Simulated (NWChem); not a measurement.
```
     SMILES          formula  geometry optimised at
-  --------  ---------------  ---------------------
A      ClBr             BrCl          PBE0/def2-SVP
B   O=S(F)F             SOF2          PBE0/def2-SVP
C  [Si](N)N  SiN2H4, singlet          PBE0/def2-SVP
D     [CH]F     CHF, singlet          PBE0/def2-SVP
```

### Question
Rank by solvation free energy in water, lowest first, as NWChem gives it at PBE0/def2-SVP with SMD on gas-phase geometries. Flexible species stand in one conformer each, which need not be the lowest.

### Answer
C (-4.2 kcal/mol), B (-1.0 kcal/mol), A (-0.3 kcal/mol), D (0.9 kcal/mol)
